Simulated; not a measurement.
## 1,3-hydrogen shift

Start structure (C₂H₆OSi, singlet), relaxed at PBE0-D4/def2-TZVP:

H1  (-0.407, 0.690, -2.288)
C2  (0.026, 0.076, -1.498)
C3  (-0.422, 0.555, -0.148)
Si4  (0.174, -0.333, 1.469)
O5  (-1.162, 1.501, -0.011)
H6  (-0.263, -0.971, -1.631)
H7  (1.119, 0.103, -1.553)
H8  (0.887, 0.674, 2.294)
H9  (-1.033, -0.816, 2.184)
H10  (1.080, -1.478, 1.182)
(Å)

The step: C₂H₆OSi (CC(=O)[SiH3]) → C₂H₆OSi (C=C(O)[SiH3]); bonds formed: H1–O5; bonds broken: H1–C2. Computed with an electronic-structure code (basis: def2-TZVPP and def2-QZVPP); correlated methods freeze the cores. Extrapolation: Hartree–Fock as exp(−7.88 √X), correlation as X^−2.97. Energies below are by CCSD(T) at an estimated basis limit (MP2 extrapolated from triple and quadruple zeta, plus CCSD(T) − MP2 in triple zeta).

(1) What are the electronic barrier and the energy of the step, from the start structure to the end structure? (An estimate is asked for; the value comes from the calculation.)

The T1 diagnostic stays at or below 0.020.

Answers

(1) The calculation gives: Barrier 65.78 kcal/mol; step energy 5.08 kcal/mol (uphill); reverse barrier, their difference, 60.70 kcal/mol. Barrier and step energy count from the start structure, the reverse barrier from the end structure.

The saddle point: One imaginary mode of 2136i cm⁻¹.
| pair | start (Å) | saddle (Å) | end (Å) |
| --- | --- | --- | --- |
| H1–O5 | 2.53 | 1.29 | 0.96 |
| H1–C2 | 1.09 | 1.48 | 2.44 |

Zero-point energy (harmonic, PBE0-D4): ZPE is 44.16 kcal/mol at the start and 40.86 kcal/mol at the saddle, so the barrier goes from 65.78 to 62.49 kcal/mol.

For scale, one of the runs: CCSD(T)/def2-TZVPP, 219 basis functions, launched by `dft run in.yaml --threads 4 --pin off --events-out ev --progress --plain --max-ram 9574MiB`. Time: 42 s of wall clock on 4 CPU threads of an Arm Neoverse V2; the host was shared. Peak host memory: 3.4 GiB.
